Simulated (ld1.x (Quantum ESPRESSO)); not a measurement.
## polonium, TM semilocal: configuration errors across variants

ld1.x (Quantum ESPRESSO) 7.5 input, shortened:

```
&input
   title='Po', zed=84., rel=0, dft='PBESOL', iswitch=3,
   config='[Xe] 4f14 5d10 6s2 6p3'
 /
 &inputp
   pseudotype=1, tm=.true., lloc=2,
   nlcc=.false.
 /
3
6S  1  0   2.00   0.00  1.75  1.75  0.0
6P  2  1   3.00   0.00  2.45  2.45  0.0
5D  3  2  10.00   0.00  1.10  1.10  0.0
 &test
   configts(1)='5d10 6s2 6p3'
 /
```

All-electron excitation energies from the reference (eV): (1) 5d10 6s2 6p4 -9.332; (2) 5d10 6s2 6p2 16.965; (3) 5d10 6s2 6p1 42.226; (4) 5d10 6s0 6p6 5.843; (5) 5d10 6s1 6p4 8.004; (6) 5d10 6s2 6p4.3 -10.771; (7) 5d9 6s2 6p5 24.450.

In the semilocal form every listed channel keeps its own potential, so the choice of the local channel does not act on these tests. It acts once the file is put into the separable form.

A semilocal file is local in each channel, so a ghost entry of none says nothing of the separable form that plane-wave codes build from it.

5 further variants failed, have other tests or another functional or relativity, and are left out.

Errors AE − PS in meV (a dash: test not solved or not reliable):

| change | (1) | (2) | (3) | (4) | (5) | (6) | (7) | bound ghosts |
| --- | --- | --- | --- | --- | --- | --- | --- | --- |
| base | +1.9 | +3.2 | +14 | -15 | -2.0 | +2.9 | -235 | none |
| local potential the p channel | +1.9 | +3.2 | +14 | -15 | -2.0 | +2.9 | -235 | none |
| all radii scaled by about 1.22 (s 2.14, p 3.00, d 1.34 bohr) | +3.3 | +2.1 | -1.4 | +9.2 | +5.2 | +5.4 | -172 | none |
| core correction a·sin(br)/r model core inside 0.96 bohr | +2.3 | +3.6 | +14 | -17 | -2.8 | +3.5 | -283 | none |
| wave 5d (bound): rc 1.10 bohr becomes 5d (bound): rc 1.68 bohr | +1.9 | +3.2 | +14 | -15 | -1.9 | +2.9 | -237 | none |

Problem. Give the same row for: wave 6s (bound): rc 1.75 bohr becomes 6s (bound): rc 2.40 bohr.

Solution. +2.0, +3.3, +15, -17, -2.7, +3.0, -247; bound ghosts: none.

Timing: 6 timed runs behind this needed 0.96 to 2.7 s of wall time each (median 2.6 s), on one thread (processor not recorded).
